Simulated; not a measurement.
Reactions of C2H7BO, SMILES `BCCO`.

Gas-phase electronic energies from the program, PBE0-D4/def2-TZVP geometries. CCSD(T)/CBS adds triple-zeta CCSD(T) − MP2 to the extrapolated MP2 energy (def2 sets, frozen cores). This one scheme is used for every species. For Ga, Ge outer-core shells are correlated without core-valence functions, which leaves a few kJ/mol of doubt a bond. Scalar relativity is left out up to krypton. One conformer a species, not always the lowest.

Q: Order these by ΔE at CCSD(T)/CBS, lowest first. (Estimate.)
A. `BCCO` + `CB[S][GeH3]` → `BSBC` + `OC[CH2][GeH3]`
B. `BCCO` + `COC(O)S` → `BSC(O)OC` + `CCO`
C. `BCCO` + `BNC` → `BCN(B)C` + CH₃OH
D. `BCCO` + `[NH2][GaH2]` → `B[NH][GaH2]` + `CCO`
E. `BCCO` + `FC1CCCO1` → `OCCBF` + `C1CCOC1`
F. `BCCO` + `CC(=N)CF` → `BC(C)=N` + `OCCCF`
G. `BCCO` + `C[CH2][AlH][OH]` → `OBCCO` + `C[CH2][AlH2]`
H. `BCCO` + `CCCCC(C)(C)C` → `CBCCO` + `CCCCC(C)C`

A: E (-181.6 kJ/mol), D (-132.8 kJ/mol), B (-111.0 kJ/mol), H (-43.6 kJ/mol), A (-16.4 kJ/mol), G (+0.9 kJ/mol), F (+16.9 kJ/mol), C (+38.8 kJ/mol).

Largest T1 diagnostic: 0.015, for `BC(C)=N`.

Wall times of runs on species here: PBE0-D4/def2-TZVP vibrational analysis (13 runs), 11 s to 3.1 min each. They ran on 2 to 4 threads of various AMD EPYC, Arm Neoverse and Intel Xeon processors (where recorded). Some shared hosts; development build.
